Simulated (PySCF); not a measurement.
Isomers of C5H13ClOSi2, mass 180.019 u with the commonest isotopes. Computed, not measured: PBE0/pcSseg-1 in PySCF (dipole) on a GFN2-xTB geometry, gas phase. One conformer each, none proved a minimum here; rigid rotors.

Question: Order these by out-of-plane moment Σ m c² = (Ia + Ib − Ic)/2, largest first.
A. `[CH3:1][CH:2]([CH3:3])[C@@H:4]1[CH2:5][SiH2:6][O:7][Si@H:8]1[Cl:9]` with C1–C2–C4–C5 178°, C2–C4–C5–Si6 -157°, C4–C5–Si6–O7 24°, C5–Si6–O7–Si8 -8°, Si6–O7–Si8–Cl9 -126°
B. `[CH3:1][C@@H:2]1[CH2:3][CH2:4][Si@@:5]([Cl:6])([O:7][SiH3:8])[CH2:9]1` with C4–Si5–O7–Si8 -147°, C1–C2–C3–C4 -175°, C2–C3–C4–Si5 38°, C3–C4–Si5–Cl6 105°, C4–Si5–C9–C2 -13°
C. `[CH2:1]=[C:2]([Cl:3])[CH2:4][O:5][SiH2:6][SiH:7]([CH3:8])[CH3:9]` with C1–C2–C4–O5 1°, C2–C4–O5–Si6 -176°, C4–O5–Si6–Si7 180°, O5–Si6–Si7–C8 -63°
D. `[CH3:1][CH2:2][O:3]/[C:4](=[CH:5]\[SiH3:6])[SiH2:7][CH2:8][Cl:9]` with C1–C2–O3–C4 178°, C2–O3–C4–C5 166°, O3–C4–Si7–C8 -179°, C4–Si7–C8–Cl9 -67°

Answer: B (102.42 u·Å²), D (51.85 u·Å²), A (39.96 u·Å²), C (30.67 u·Å²).

Question: Order these by dipole moment, smallest first.
A. `[CH3:1][CH2:2][O:3]/[C:4](=[CH:5]\[SiH3:6])[SiH2:7][CH2:8][Cl:9]` with C1–C2–O3–C4 178°, C2–O3–C4–C5 166°, O3–C4–Si7–C8 -179°, C4–Si7–C8–Cl9 -67°
B. `[CH3:1][CH:2]([CH3:3])[C@@H:4]1[CH2:5][SiH2:6][O:7][Si@H:8]1[Cl:9]` with C1–C2–C4–C5 178°, C2–C4–C5–Si6 -157°, C4–C5–Si6–O7 24°, C5–Si6–O7–Si8 -8°, Si6–O7–Si8–Cl9 -126°
C. `[CH3:1][C@@H:2]1[CH2:3][CH2:4][Si@@:5]([Cl:6])([O:7][SiH3:8])[CH2:9]1` with C4–Si5–O7–Si8 -147°, C1–C2–C3–C4 -175°, C2–C3–C4–Si5 38°, C3–C4–Si5–Cl6 105°, C4–Si5–C9–C2 -13°
D. `[CH2:1]=[C:2]([Cl:3])[CH2:4][O:5][SiH2:6][SiH:7]([CH3:8])[CH3:9]` with C1–C2–C4–O5 1°, C2–C4–O5–Si6 -176°, C4–O5–Si6–Si7 180°, O5–Si6–Si7–C8 -63°

Answer: C (1.49 D), D (1.77 D), B (2.89 D), A (3.04 D).

Question: Order these by rotational constant C, smallest first.
A. `[CH3:1][C@@H:2]1[CH2:3][CH2:4][Si@@:5]([Cl:6])([O:7][SiH3:8])[CH2:9]1` with C4–Si5–O7–Si8 -147°, C1–C2–C3–C4 -175°, C2–C3–C4–Si5 38°, C3–C4–Si5–Cl6 105°, C4–Si5–C9–C2 -13°
B. `[CH3:1][CH2:2][O:3]/[C:4](=[CH:5]\[SiH3:6])[SiH2:7][CH2:8][Cl:9]` with C1–C2–O3–C4 178°, C2–O3–C4–C5 166°, O3–C4–Si7–C8 -179°, C4–Si7–C8–Cl9 -67°
C. `[CH2:1]=[C:2]([Cl:3])[CH2:4][O:5][SiH2:6][SiH:7]([CH3:8])[CH3:9]` with C1–C2–C4–O5 1°, C2–C4–O5–Si6 -176°, C4–O5–Si6–Si7 180°, O5–Si6–Si7–C8 -63°
D. `[CH3:1][CH:2]([CH3:3])[C@@H:4]1[CH2:5][SiH2:6][O:7][Si@H:8]1[Cl:9]` with C1–C2–C4–C5 178°, C2–C4–C5–Si6 -157°, C4–C5–Si6–O7 24°, C5–Si6–O7–Si8 -8°, Si6–O7–Si8–Cl9 -126°

Answer: C (314.9 MHz), B (408.5 MHz), A (515.4 MHz), D (537.3 MHz).

```
                         SMILES  point group  Ia (u·Å²)  Ib (u·Å²)  Ic (u·Å²)      κ  μa (D)  μb (D)  μc (D)
  CC(C)[C@@H]1C[SiH2]O[Si@H]1Cl           C1     458.32     562.28     940.67   0.28    2.30    1.75    0.08
C[C@@H]1CC[Si@@](Cl)(O[SiH3])C1           C1     357.12     828.34     980.62  -0.79    0.41    1.42    0.16
      CCO/C(=C\[SiH3])[SiH2]CCl           C1     434.43     906.45    1237.17  -0.61    0.41    2.81    1.09
       C=C(Cl)CO[SiH2][SiH](C)C           C1     203.12    1463.11    1604.89  -0.97    1.73    0.09    0.38
```

Cost: 4 timed runs behind this (PBE0/pcSseg-1 NMR shielding; inputs of 22 atoms) needed 93 s to 1.9 min of wall time each, on one thread of Arm Neoverse N1 or Intel Xeon at 2.7 GHz. The hosts were shared, so the times are rough.
